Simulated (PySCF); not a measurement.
C$_{2}$H$_{7}$BeN (SMILES C[CH2][Be][NH2]), singlet, geometry from GFN2-xTB (such geometries of metal compounds can be far from the true shape), atoms displaced at random by about 0.03 Å a coordinate.

The PySCF input:
```python
from pyscf import gto, scf, dft

mol = gto.M(
    atom='''
Be   -0.144495    0.234232    0.754125
C     0.744948   -0.782205   -0.247931
C     0.295866   -0.774679   -1.660638
H     0.627170   -1.839036    0.123773
H     1.869708   -0.659871   -0.234799
H     0.471874    0.221052   -2.068628
H    -0.741364   -0.964347   -1.747908
H     0.861316   -1.429304   -2.275361
N    -0.910819    1.353147    1.544426
H    -0.911965    1.489310    2.545148
H    -1.588729    1.975693    1.166056
''',
    basis='6-31g',
    charge=0,
    spin=0,
    verbose=4,
)

mf = dft.RKS(mol)
mf.xc = 'b3lyp'
mf.kernel()
g = mf.nuc_grad_method()
grad = g.kernel()
```

Problem. What is the computed Mulliken (on the basis functions themselves) charges in atom order (PySCF with B3LYP/6-31G, gradient)?

Solution. Be1 0.52, C2 -0.45, C3 -0.41, H4 0.12, H5 0.12, H6 0.13, H7 0.13, H8 0.13, N9 -0.86, H10 0.28, H11 0.28

Problem. Give the nuclear repulsion energy at the level B3LYP/6-31G, gradient.

Solution. 93.4925 Eh

Problem. Give the dipole moment at the level B3LYP/6-31G, gradient.

Solution. 1.15 D

Problem. Estimate the total energy that B3LYP/6-31G, gradient returns for this input.

Solution. -149.9274 Eh
